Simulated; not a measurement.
The numbers below are computed, except where a source is named.
Species: Og XXVII. Configuration: [Rn] 5f6 (not the ground configuration). Level of theory: Dirac Kohn-Sham, LDA (Slater exchange, Perdew-Wang correlation), spin-unpolarised, spherical densities, finite nucleus; open shells fill j = l - 1/2 first; Fermi nuclear charge, rms radius 6.14 fm (estimated from 0.836 A^(1/3) + 0.57 fm) (a radial shooting solver on a logarithmic mesh with Libxc functionals).

Spin-orbit splittings of the eigenvalues, e(l+1/2) - e(l-1/2), with zeta = 2 splitting/(2l+1) and mean radii in bohr:

shell  occ.  splitting (eV)  zeta (eV)  <r> j=l-1/2  <r> j=l+1/2
2p        6           14750       9837      0.02739      0.04196
3p        6            3603       2402      0.08869       0.1146
3d       10           569.8      227.9      0.09737       0.1042
4p        6            1051      700.7       0.2021       0.2486
4d       10           159.2      63.69       0.2391       0.2508
4f       14           47.97      13.71       0.2291       0.2345
5p        6           327.8      218.5       0.4050       0.4861
5d       10           46.88      18.75       0.5010       0.5217
5f        6           12.27      3.505       0.5496       0.5592
6p        6           111.2      74.12       0.7511       0.8751
6d        0           16.24      6.495       0.9304       0.9593
7p        0           50.73      33.82        1.231        1.388

Cost: the calculation behind this needed 0.25 s of wall time on one thread of Arm Neoverse N1. The host was shared with other jobs.
